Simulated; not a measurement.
Kinetic energies: the exact non-interacting value of the Kohn-Sham orbitals and orbital-free approximations, in hartree. Species: No [Rn] 5f14 7s2; P4+ [Ne] 3s1; O+ [He] 2s2 2p3. All-electron calculation, non-relativistic Kohn-Sham, exchange-only B88, spin-polarised, spherical densities, point nucleus. Program: a radial shooting solver on a logarithmic mesh with Libxc functionals. Every spin shell is full or empty, so the densities are truly spherical. Functionals are evaluated on that one density, not self-consistently.

| functional | No | P4+ | O+ |
|---|---|---|---|
| exact | 32789.9 | 336.725 | 74.3634 |
| Thomas-Fermi | 31394 | 311.79 | 67.723 |
| von Weizsacker | 10691 | 211.73 | 58.471 |
| TF + vW | 42086 | 523.51 | 126.19 |
| TF + vW/9 | 32582 | 335.31 | 74.220 |
| Perdew 92 | 32584 | 335.36 | 74.233 |
| Thakkar | 32516 | 336.90 | 74.495 |
| Pearson | 32540 | 331.30 | 72.150 |
| LKT | 37554 | 445.00 | 106.60 |
| PG1 | 36495 | 424.96 | 101.55 |
| DePristo-Kress | 32726 | 337.28 | 73.909 |
| Ernzerhof | 32642 | 337.82 | 75.251 |

Run times: 3 timed runs behind this took 0.14 to 0.49 s of wall time each, on one thread (processor not recorded).
